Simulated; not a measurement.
Reactions of `C[N](C)[In]([OH])[F]`.

Calculated with an electronic-structure code (gas phase, PBE0-D4/def2-TZVP geometries, no zero-point term in ΔE). CBS: MP2 limit from def2 TZ/QZ plus the TZ coupled-cluster correction, frozen cores. This one scheme is used for every species. Functionals use def2-TZVPP. B3LYP here is the variant with VWN-RPA as its local correlation; programs differ in this. def2 core potentials past Kr. For Br, Ge, In, Mg outer-core shells are correlated without core-valence functions, which leaves a few kJ/mol of doubt a bond. Scalar relativity is left out up to krypton. One conformer a species, not always the lowest.

| reaction | B3LYP-D4 (kcal/mol) | CCSD(T)/CBS(def2) (kcal/mol) |
| --- | --- | --- |
| `C[N](C)[In]([OH])[F]` + `OB(Cl)CCl` → `C[N](C)[In]([OH])[Cl]` + `OB(Cl)CF` | -2.7 | -1.1 |
| `C[N](C)[In]([OH])[F]` + H₂S → `[OH][In]([F])[SH]` + `CNC` | -21.1 | -19.2 |
| `C[N](C)[In]([OH])[F]` + `[GeH3][Br]` → `[OH][In]([F])[Br]` + `C[N](C)[GeH3]` | -9.2 | -8.8 |
| `C[N](C)[In]([OH])[F]` + `CF` → `[OH][In]([F])[CH2]F` + `CNC` | 7.3 | 10.1 |
| `C[N](C)[In]([OH])[F]` → `[OH][InH][F]` + `C=NC` | 23.4 | 27.7 |
| `C[N](C)[In]([OH])[F]` + H₂S → `C[N](C)[In]([F])[SH]` + H₂O | -16.1 | -16.5 |
| `C[N](C)[In]([OH])[F]` + `CB(N)CCl` → `C[N](C)[In]([NH2])[OH]` + `CB(F)CCl` | 11.3 | 10.1 |
| `C[N](C)[In]([OH])[F]` + `[SH][Mg][SH]` → `[OH][In]([F])[SH]` + `C[N](C)[Mg][SH]` | -0.3 | 1.2 |
| `C[N](C)[In]([OH])[F]` + H₂O → `[OH][In]([OH])[F]` + `CNC` | -3.8 | -1.8 |
| `C[N](C)[In]([OH])[F]` + `C[N](C)[Mg][SH]` → `C[N](C)[In]([F])[SH]` + `C[N](C)[Mg][OH]` | -12.6 | -12.0 |

Largest T1 diagnostic: 0.017, for `[OH][In]([OH])[F]`.

Wall-clock times of runs on species here (3 to 15 atoms): PBE0-D4/def2-TZVPP single point (23 runs), 0.2 to 13 s each on 2 to 4 threads, plus one NVIDIA H100 GPU for 4 of the runs; PBE0-D4/def2-TZVP vibrational analysis (15 runs), 0.8 s to 11 min each on 2 to 4 threads, plus one NVIDIA H100 GPU for one of the runs. They ran on various AMD EPYC, Arm Neoverse and Intel Xeon processors (where recorded). Some hosts and some GPUs were shared, so the times are rough. The program was a development build.
